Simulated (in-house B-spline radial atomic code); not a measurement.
## RPA and G0W0 on LDA exchange-only: Th⁷⁺

Configuration [Xe] 4f14 5d10 6s2 6p3, highest spin, mean-field start LDA exchange-only. Computed with a B-spline radial code for spherical atoms: all electrons, scalar-relativistic (spin-free one-electron X2C), finite nucleus, each spin shell either full or empty, empty states to l = 9 with an (l + 1/2)⁻⁴ tail; G0W0 by contour deformation at full frequency.

Without the two-electron picture change, the correlation of inner shells comes somewhat too large for so heavy an element.

Spin-orbit coupling, left out, splits p levels strongly here.

Command:
```bash
python run_gw.py task.json out
```
Settings (radii: box in bohr, nucleus in fm):
```
Z                        90
electrons                83
configuration            [Xe] 4f14 5d10 6s2 6p3
hamiltonian              x2c
method                   lda,
lmax                     9
rms_radius               5.7848
spin_polarised           True
box_radius               8.41
intervals                65
```

Cost of the run: 16 s on 1 thread of Intel(R) Xeon(R) Platinum 8375C CPU @ 2.90GHz (shared host).

Energies (hartree):

```tsv
term	value
mean-field total	-26421.08594
Hartree-Fock functional on these orbitals	-26438.31754
direct second order	-8.6183
second-order exchange	2.1302
SOSEX correction	2.0214
```

Q: What is the RPA correlation energy, and what remains with SOSEX?

A: RPA gives -7.6683 hartree (-2.51 eV per electron); RPA + SOSEX gives -5.647, and the second-order doubles -6.4881 hartree (no singles). RPA lacks exchange-type terms and so overcorrelates at short range.

Quasi-particle levels (eV):

```tsv
level	occupied	mean field	Σx - vxc	Σc	QP weight	G0W0
6p up	yes	-92.89	-7.38	?	?	?
6s down	yes	-114.72	-5.39	-3.09	0.964	-123.20
5d down	yes	-165.04	-14.71	0.92	0.900	-178.83
6p down	no	-89.13	6.62	-2.99	0.948	-85.50
```

G0W0 = mean field + (Σx - vxc) + Σc, with Σc (partial-wave tail included) taken at the quasi-particle energy. Only the outer levels were computed. Levels of low weight are left out.

Q: Where does G0W0 put 6p up?

A: At -101.03 eV, with Σc = -0.76 eV and a quasi-particle weight of 0.936. The tabulated removal energy is 95 ± 2.1 eV (NIST, tabulated theory); the calculation leaves out spin-orbit coupling, Breit and QED terms, and what these don't explain is the method's own error.
